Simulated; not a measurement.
`O=[CH][GeH3]` + `B[SiH2]C=N` → `B[SiH2][GeH3]` + `N=CC=O`  (formal exchange of groups at a Ge–C bond)

Gas-phase electronic energies from the program, PBE0-D4/def2-TZVP geometries. CBS: MP2 limit from def2 TZ/QZ plus the TZ coupled-cluster correction, frozen cores. For Ge outer-core shells are correlated without core-valence functions, which leaves a few kJ/mol of doubt a bond. Scalar relativity is left out up to krypton. One conformer a species, not always the lowest.

`O=[CH][GeH3]`:

```xyz
7

O     2.044   -0.494   -0.047
C     0.886   -0.782   -0.154
Ge   -0.598    0.544    0.108
H     0.594   -1.828   -0.410
H    -1.508    0.038    1.239
H     0.005    1.908    0.453
H    -1.422    0.614   -1.189
```

`B[SiH2]C=N`:

Cartesian coordinates in Å:
```
B -0.567 0.767 -1.694
Si -0.674 0.054 0.178
C 0.913 -0.849 0.694
N 1.641 -0.570 1.694
H -0.053 0.109 -2.550
H -1.029 1.823 -2.008
H -1.796 -0.937 0.158
H -0.949 1.067 1.236
H 1.256 -1.684 0.069
H 1.258 0.218 2.223
```

`B[SiH2][GeH3]`:

Z-matrix (Å, degrees):
```
Si
Ge 1 2.400
B 1 1.985 2 101.7
H 1 1.488 2 107.0 3 -121.5
H 1 1.488 2 107.0 3 121.5
H 2 1.538 1 109.7 3 179.5
H 2 1.538 1 110.8 3 59.7
H 2 1.538 1 110.8 3 -60.7
H 3 1.196 1 120.8 2 86.7
H 3 1.196 1 120.8 2 -86.8
```

`N=CC=O`:

```xyz
7

N    -0.651   -1.056   -0.890
C    -0.059   -0.672    0.154
C     0.343    0.762    0.385
O     0.119    1.623   -0.420
H    -0.793   -0.247   -1.507
H     0.183   -1.393    0.938
H     0.859    0.983    1.340
```

```tsv
species	CCSD(T)/CBS(def2) energy (Eh)
`O=[CH][GeH3]`	-2191.69659
`B[SiH2]C=N`	-410.16185
`B[SiH2][GeH3]`	-2394.14795
`N=CC=O`	-207.73464
```

(1) Work out ΔE.

Largest T1 diagnostic among the species: 0.015.

Answers

(1) ΔE = (-2394.14795) + (-207.73464) − (-2191.69659) − (-410.16185) = -0.02415 Eh = -63.4 kJ/mol.

From r2SCAN to r2SCAN0 (25 % exact exchange), in def2-TZVPP and without D4, ΔE moves by −3.1 kJ/mol. At CCSD(T), def2-SVP lies −16.7 kJ/mol from the extrapolated value and def2-TZVPP −1.2 kJ/mol.

Wall times of runs on species here (7 to 10 atoms): PBE0-D4/def2-TZVPP single point (4 runs), 1.5 to 4 s each; CCSD(T)/def2-SVP single point (4 runs), 1.4 to 5.5 s each; CCSD(T)/def2-TZVPP single point (4 runs), 25 s to 1.9 min each; PBE0-D4/def2-TZVP relaxation (4 runs), 14 to 77 s each; PBE0-D4/def2-TZVP vibrational analysis (4 runs), 49 s to 2.6 min each. They ran on 2 threads of various Arm Neoverse and Intel Xeon processors. The hosts were shared, so the times are rough. The program was a development build.
